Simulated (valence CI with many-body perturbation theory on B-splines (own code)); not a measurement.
**Es XCIV: what the settings do**

Computed by configuration interaction combined with many-body perturbation theory (CI+MBPT): four valence electrons over a frozen Dirac-Fock core [He], a basis of 6 s, 6 p, 5 d, 3 f, 1 g functions for each j, with the one-electron correlation potential Σ1 (screened to all orders), the two-electron term Σ2, the three-electron term Σ3, Breit, model QED; selected single and double excitations, second order for the rest, scaled by the run's own slope (own B-spline code, finite nucleus).

No measured spectrum was set against this ion. As an estimate, large intervals hold to a few tenths of a per cent, small ones and those within an open d or f shell to about a per cent.

The reference run has the lowest level (2s^2 2p1/2^2) J=0 and an ionisation energy of 37441.2 eV. Its largest variational space holds 7292 state functions.

Levels are named by their leading jj configuration (3d3/2^4 stands for four electrons in 3d with j = 3/2), which in mixed levels can hold well under half, so a name can repeat and another be missing. Letters in brackets count levels of one name in rising energy.

Changed runs:
A. cutoff of virtual states (hartree) 19602 → 15690
B. Davidson tolerance 2e-05 → 0.001
C. logarithmic knot step 0.27 → 0.2
D. cutoff of virtual states (hartree) 19602 → 522.72 (bad on purpose)

Excitation energies of the reference run in × 10³ cm⁻¹, and shifts in cm⁻¹:

| Level | Reference | A | B | C | D |
| --- | --- | --- | --- | --- | --- |
| (2s^2 2p1/2 2p3/2) J=1 | 46556 | -238 | 0 | +47 | -15243 |
| (2s^2 2p1/2 2p3/2) J=2 | 46674 | -236 | 0 | +48 | -15646 |
| (2s 2p1/2^2 2p3/2) J=2 | 50594 | -35 | 0 | +123 | -9619 |
| (2s 2p1/2^2 2p3/2) J=1 | 51678 | -36 | 0 | +125 | -8330 |
| (2s^2 2p3/2^2) J=2 | 93777 | -461 | 0 | +96 | -27560 |
| (2s^2 2p3/2^2) J=0 | 94570 | -461 | 0 | +97 | -25305 |
| (2s 2p1/2 2p3/2^2) J=2 [a] | 96894 | -254 | 0 | +163 | -23264 |
| (2s 2p1/2 2p3/2^2) J=3 | 97254 | -263 | 0 | +167 | -24329 |
| (2s 2p1/2 2p3/2^2) J=0 | 98192 | -248 | 0 | +164 | -19704 |
| (2s 2p1/2 2p3/2^2) J=1 [a] | 98457 | -267 | 0 | +169 | -22505 |
| (2s 2p1/2 2p3/2^2) J=2 [b] | 98474 | -260 | 0 | +168 | -22290 |
| (2s 2p1/2 2p3/2^2) J=1 [b] | 98536 | -265 | 0 | +169 | -21043 |
| Ionisation energy (eV) | 37441.2 | -0.034 | 0 | +0.0075 | -4.1 |

No effect on these energies: B.

Time and hardware: 5 timed runs behind this took 5 to 6.2 s of wall time each (median 5.7 s), on one thread of Arm Neoverse V1. The hosts were shared, so the times are rough.
